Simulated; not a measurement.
Two members of one family (Series MgX2), computed with an electronic-structure code in the gas phase. The two geometries come from different levels. Binding counts from free atoms in the multiplicity of their measured ground term, without zero-point energy. A dash marks a value that wasn't run or was left out as unsound. The structures are stationary points that may keep the symmetry of their start. Remarks come from the PBE and PBE0 runs and from stability tests at other levels; not every state was tested. HOMO above LUMO (over both spins in singlets and doublets, within one spin in higher multiplets; at PBE or PBE0), or a gap under 0.15 eV within one spin, warns that the state may not be the lowest or that an electron is smeared out.

First: Mg(CN)2 (singlet, charge 0, PBE0-D4/def2-SVP geometry).

```xyz
5

Mg    0.001   -0.008    0.001
C     0.135    0.218    2.017
N     0.215    0.352    3.169
C    -0.135   -0.222   -2.016
N    -0.217   -0.340   -3.171
```

| level | HOMO (eV) | LUMO (eV) | gap (eV) | vertical IE (eV) | vertical triplet (eV) | binding per atom (eV) |
| --- | --- | --- | --- | --- | --- | --- |
| PBE-D4/def2-SVP | -7.90 | -2.48 | 5.42 | – | – | 5.03 |
| PBE-D4/def2-TZVP | -8.11 | -2.60 | 5.50 | 11.05 | 5.46 | 5.00 |
| r2SCAN-D4/def2-TZVP | -8.50 | -2.26 | 6.24 | 11.30 | 5.56 | 4.73 |
| CAM-B3LYP-D4/def2-TZVP | -11.24 | -1.09 | 10.15 | – | – | 4.75 |
| LC-ωPBE/def2-TZVP | -12.74 | 0.03 | 12.77 | – | – | 4.77 |

Second: Mg(OH)2 (singlet, charge 0, r2SCAN-D4/def2-TZVP geometry).

Cartesian coordinates in Å:
```
Mg 0.017 -0.021 0.014
O 0.207 -0.950 -1.468
H 0.295 -1.280 -2.352
O -0.134 0.860 1.531
H -0.385 1.391 2.275
```

Question: What does the change do? Estimate second minus first.

Answer: 
```csv
level,Δ HOMO (eV),Δ LUMO (eV),Δ gap (eV),Δ vertical IE (eV),Δ vertical triplet (eV),Δ binding per atom (eV)
PBE-D4/def2-SVP,1.89,0.86,-1.03,–,–,-1.57
PBE-D4/def2-TZVP,1.87,0.86,-1.01,-1.33,-0.87,-1.55
r2SCAN-D4/def2-TZVP,1.94,1.09,-0.85,-1.48,-0.69,-1.28
CAM-B3LYP-D4/def2-TZVP,1.80,0.77,-1.03,–,–,-1.32
LC-ωPBE/def2-TZVP,1.90,0.83,-1.07,–,–,-1.34
```

Remarks: gap within one spin near zero at PBE or PBE0 (+1 doublet), gap within one spin near zero at PBE or PBE0 (triplet).

Cost: 22 timed runs behind this (inputs of 5 atoms) took 0.45 to 35 s of wall time each (median 1.5 s), on 4 threads of AMD EPYC 7B13 or Arm Neoverse N1. Of these: PBE-D4/def2-SVP single point (2 runs), 0.45 to 0.5 s each; LC-wPBE/def2-TZVP single point (2 runs), 0.95 s each; PBE0-D4/def2-TZVP single point (2 runs), 1.3 to 1.4 s each; PBE-D4/def2-TZVP single point (6 runs), 0.7 to 11 s each; r2SCAN-D4/def2-TZVP single point (6 runs), 1.3 to 35 s each; r2SCAN-D4/def2-TZVP relaxation, 12 s. The times give a sense of scale, and aren't a controlled comparison. The hosts were shared with other jobs. The program was a development build.
